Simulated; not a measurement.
Gd V, configuration [Xe] 4f5.75 5f0.25 (fractional occupations, a model configuration). Calculated with a radial shooting solver on a logarithmic mesh with Libxc functionals: scalar-relativistic Kohn-Sham, AM05, spin-unpolarised, spherical densities, point nucleus.

Normalised radial functions P(r) = r R(r), r in bohr:

| r | 4p | 4f |
|---|---|---|
| 0.003622 | 0.0235 | 0.0000 |
| 0.005715 | 0.0505 | 0.0000 |
| 0.009017 | 0.1052 | 0.0000 |
| 0.01423 | 0.2075 | 0.0001 |
| 0.02245 | 0.3705 | 0.0006 |
| 0.0357 | 0.5553 | 0.0032 |
| 0.05632 | 0.5688 | 0.0147 |
| 0.08887 | 0.1202 | 0.0586 |
| 0.1402 | -0.6784 | 0.1927 |
| 0.2212 | -0.7133 | 0.4918 |
| 0.3518 | 0.6930 | 0.9150 |
| 0.5551 | 1.5220 | 1.1332 |
| 0.8758 | 0.7627 | 0.9207 |
| 1.382 | 0.1134 | 0.4891 |
| 2.18 | 0.0035 | 0.1513 |
| 3.44 | 0.0000 | 0.0202 |
| 5.471 | 0.0000 | 0.0006 |
| 8.631 | 0.0000 | 0.0000 |

4p: eigenvalue -326.08 eV, 2 radial nodes at r = 0.0956, 0.289 bohr, <r> = 0.583 bohr, 90 % of the charge inside 0.848 bohr. 4f: eigenvalue -56.963 eV, 0 radial nodes, <r> = 0.790 bohr, 90 % of the charge inside 1.31 bohr.

Timing: the run behind this needed 0.17 s of wall time on one thread (processor not recorded).
